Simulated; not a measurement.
Reactions of `O[Si]F`.

Calculated with an electronic-structure code (gas phase, PBE0-D4/def2-TZVP geometries, no zero-point term in ΔE). CCSD(T)/CBS is the MP2 limit (def2-TZVPP, def2-QZVPP) plus CCSD(T) − MP2 in def2-TZVPP, frozen cores. Small cases extrapolate CCSD(T) itself. def2 core potentials past Kr. For Br, In, Y, Zr outer-core shells are correlated without core-valence functions, which leaves a few kJ/mol of doubt a bond. Scalar relativity is left out up to krypton. One conformer a species, not always the lowest.

Task: Order these by ΔE at CCSD(T)/CBS, lowest first. (Estimate.)
A. `O[Si]F` + `C[SiH2]BCl` → `F[SiH]` + `C[SiH2]B(O)Cl`
B. `O[Si]F` + `[CH3][Y]([F])[F]` → `C[Si]F` + `[OH][Y]([F])[F]`
C. `O[Si]F` + `COC(C)C` → `CC(C)O[Si]F` + CH₃OH
D. `O[Si]F` + `C[CH2][AlH][Br]` → `C[Si]O` + `F[CH2][AlH][Br]`
E. `O[Si]F` + H₂S → `O[Si]S` + H–F
F. `O[Si]F` + `C[N](C)[Zr]([F])([F])[F]` → `CN(C)[Si]O` + `[F][Zr]([F])([F])[F]`
G. `O[Si]F` + `[NH2][In]([SH])[Br]` → `F[Si]S` + `[NH2][In]([OH])[Br]`
H. `O[Si]F` + CH₃OH → `CO[Si]F` + H₂O

Result: B (-0.36 eV), F (-0.24 eV), H (-0.07 eV), C (+0.09 eV), A (+0.43 eV), E (+0.95 eV), G (+1.24 eV), D (+2.77 eV).

Largest T1 diagnostic: 0.018, for `[F][Zr]([F])([F])[F]`.

Extrapolated directly: `O[Si]F` + H₂S → `O[Si]S` + H–F.

Wall-clock times of runs on species here: PBE0-D4/def2-TZVP vibrational analysis (22 runs), 0.8 s to 3.2 min each. They ran on 2 to 4 threads of various AMD EPYC, Arm Neoverse and Intel Xeon processors (where recorded), plus one NVIDIA H100 GPU for 2 of the runs. Some shared hosts and GPUs; development build.
